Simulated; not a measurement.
`OCB(F)[SiH2]Cl` + `CN[SiH2]Cl` → `CN([SiH2]Cl)[SiH2]Cl` + `OCBF`  (cleavage of the Si–B bond)

Gas-phase electronic energies from the program, PBE0-D4/def2-TZVP geometries. CCSD(T)/CBS adds triple-zeta CCSD(T) − MP2 to the extrapolated MP2 energy (def2 sets, frozen cores). This one scheme is used for every species. One conformer a species, not always the lowest.

`OCB(F)[SiH2]Cl`:

Cartesian coordinates in Å:
```
O -0.381 0.295 -1.821
C -0.824 -0.751 -0.978
B -0.160 -0.813 0.438
F -0.439 -1.850 1.217
Si 1.077 0.660 1.129
Cl 0.071 2.445 0.756
H -0.531 1.136 -1.377
H -1.923 -0.759 -0.867
H -0.595 -1.692 -1.497
H 2.374 0.719 0.409
H 1.330 0.610 2.590
```

`CN[SiH2]Cl`:

Z-matrix (Å, degrees):
```
C
N 1 1.450
H 1 1.096 2 113.1
H 1 1.093 2 110.8 3 -122.0
H 1 1.093 2 109.4 3 119.9
Si 2 1.697 1 123.8 3 -88.7
H 2 1.008 1 113.6 3 65.8
Cl 6 2.075 2 114.8 1 68.9
H 6 1.479 2 108.8 1 -48.4
H 6 1.479 2 108.1 1 -172.4
```

`CN([SiH2]Cl)[SiH2]Cl`:

Z-matrix (Å, degrees):
```
C
N 1 1.467
H 1 1.093 2 110.5
H 1 1.094 2 111.7 3 -120.2
H 1 1.093 2 110.7 3 118.6
Si 2 1.713 1 118.1 3 23.8
Si 2 1.716 1 117.6 3 -160.8
Cl 6 2.063 2 112.0 1 72.3
H 6 1.477 2 108.9 1 -168.8
H 6 1.480 2 109.6 1 -44.4
Cl 7 2.060 2 110.6 1 68.6
H 7 1.477 2 108.6 1 -172.3
H 7 1.480 2 111.0 1 -47.9
```

`OCBF`:

Cartesian coordinates in Å:
```
O 0.914 0.261 1.253
C 0.637 0.011 -0.108
B -0.858 -0.125 -0.511
F -1.786 -0.005 0.432
H 0.083 0.294 1.732
H 1.155 -0.907 -0.435
H 1.081 0.804 -0.732
H -1.226 -0.333 -1.632
```

| species | CCSD/def2-TZVPP energy (Eh) |
| --- | --- |
| `OCB(F)[SiH2]Cl` | -989.52508 |
| `CN[SiH2]Cl` | -845.13574 |
| `CN([SiH2]Cl)[SiH2]Cl` | -1594.58618 |
| `OCBF` | -240.11052 |

(1) Work out ΔE.

Largest T1 diagnostic among the species: 0.012.

## Answers

(1) ΔE = (-1594.58618) + (-240.11052) − (-989.52508) − (-845.13574) = -0.03588 Eh = -22.5 kcal/mol. CCSD(T)/CBS gives -22.8 kcal/mol.

From PBE to PBE0 (25 % exact exchange), in def2-TZVPP and without D4, ΔE moves by −1.8 kcal/mol. The D4 term adds −1.6 kcal/mol with B3LYP and −0.9 kcal/mol with PBE0; it sums over pairs of atoms, weighted by their polarisabilities, and B3LYP, whose exchange is more repulsive, gets the larger term.

B3LYP here is the variant with VWN-RPA as its local correlation; programs differ in this.

Wall-clock times of runs on species here (8 to 13 atoms): PBE0-D4/def2-TZVPP single point (4 runs), 1.5 to 4.4 s each on 2 to 4 threads, plus one NVIDIA H100 GPU for one of the runs; PBE0-D4/def2-TZVP relaxation (4 runs), 19 to 80 s each on 2 to 4 threads, plus one NVIDIA H100 GPU for one of the runs; CCSD(T)/def2-TZVPP single point (4 runs), 1.6 s to 5.4 min each on 2 to 4 threads, plus one NVIDIA H100 GPU for 2 of the runs; PBE0-D4/def2-TZVP vibrational analysis (2 runs), 2.5 to 3.3 min each on 2 to 4 threads. They ran on AMD EPYC 7R13 or Arm Neoverse V1 (where recorded). Some hosts and some GPUs were shared, and the program was a development build.
